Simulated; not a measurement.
Ionisation ladder of mendelevium, from Md66+ to Md87+. Each ion is in the ground configuration listed by NIST, and IE = E(next ion) - E(this ion). All-electron calculation, scalar-relativistic Kohn-Sham, BLYP, spin-polarised, spherical densities, finite nucleus; open shells are filled with parallel spins first (spin-orbit coupling, left out, can overturn this in heavy ions); Fermi nuclear charge, rms radius 5.89 fm (estimated from 0.836 A^(1/3) + 0.57 fm). Program: a radial shooting solver on a logarithmic mesh with Libxc functionals.

| species | configuration | IE, Delta-SCF (eV) | -e(HOMO) (eV) | HOMO | <r> HOMO (bohr) | IE, NIST (eV) | kind | error (eV) |
|---|---|---|---|---|---|---|---|---|
| Md66+ | [Ar] 3d10 4s2 4p5 | 4934.2 | 4896.9 | 4p down | 0.266 | 4800 | theory | +134.2 |
| Md67+ | [Ar] 3d10 4s2 4p4 | 5016.7 | 4979.8 | 4p down | 0.265 | 4890 | theory | +126.7 |
| Md68+ | [Ar] 3d10 4s2 4p3 | 5122.8 | 5084.2 | 4p up | 0.264 | 4970 | theory | +152.8 |
| Md69+ | [Ar] 3d10 4s2 4p2 | 5207.8 | 5169.4 | 4p up | 0.263 | 5580 | theory | -372.2 |
| Md70+ | [Ar] 3d10 4s2 4p1 | 5291.6 | 5253.9 | 4p up | 0.262 | 5680 | theory | -388.4 |
| Md71+ | [Ar] 3d10 4s2 | 5966.4 | 5927.4 | 4s | 0.248 | 5930 | theory | +36.4 |
| Md72+ | [Ar] 3d10 4s1 | 6064.9 | 6025.1 | 4s up | 0.247 | 6030 | theory | +34.9 |
| Md73+ | [Ar] 3d10 | 9561.7 | 9473.4 | 3d | 0.119 | 9430 | theory | +131.7 |
| Md74+ | [Ar] 3d9 | 9752.8 | 9664.0 | 3d down | 0.118 | 9620 | theory | +132.8 |
| Md75+ | [Ar] 3d8 | 9944.7 | 9855.6 | 3d down | 0.118 | 9810 | theory | +134.7 |
| Md76+ | [Ar] 3d7 | 10137.3 | 10047.8 | 3d down | 0.117 | 10020 | theory | +117.3 |
| Md77+ | [Ar] 3d6 | 10330.2 | 10240.6 | 3d down | 0.116 | 10220 | theory | +110.2 |
| Md78+ | [Ar] 3d5 | 10578.3 | 10485.6 | 3d up | 0.116 | 10410 | theory | +168.3 |
| Md79+ | [Ar] 3d4 | 10777.7 | 10684.6 | 3d up | 0.115 | 10930 | theory | -152.3 |
| Md80+ | [Ar] 3d3 | 10977.9 | 10884.4 | 3d up | 0.114 | 11130 | theory | -152.1 |
| Md81+ | [Ar] 3d2 | 11178.6 | 11084.8 | 3d up | 0.114 | 11350 | theory | -171.4 |
| Md82+ | [Ar] 3d1 | 11379.6 | 11285.7 | 3d up | 0.113 | 11560 | theory | -180.4 |
| Md83+ | [Ar] | 12554.5 | 12475.1 | 3p | 0.126 | 12130 | theory | +424.5 |
| Md84+ | [Ne] 3s2 3p5 | 12733.1 | 12654.1 | 3p down | 0.125 | 12310 | theory | +423.1 |
| Md85+ | [Ne] 3s2 3p4 | 12908.9 | 12831.1 | 3p down | 0.125 | 12500 | theory | +408.9 |
| Md86+ | [Ne] 3s2 3p3 | 13140.1 | 13057.4 | 3p up | 0.124 | 12680 | theory | +460.1 |
| Md87+ | [Ne] 3s2 3p2 | 13322.2 | 13239.8 | 3p up | 0.124 | 14560 | theory | -1237.8 |

Reference values: NIST Atomic Spectra Database (exp. = measured, semi-emp. = semi-empirical, theory = theoretical value adopted there). The ionisation energy per charge of the ion left behind rises most, in proportion, at Md73+ ([Ar] 3d10), from 83.081 to 129.21 eV. Open shells are spherical and high-spin; term and fine-structure splittings are not resolved. Spin-orbit splitting is averaged out at the scalar-relativistic level.

Run times: 23 timed runs behind this needed 0.11 to 0.2 s of wall time each (median 0.14 s), on one thread (processor not recorded).
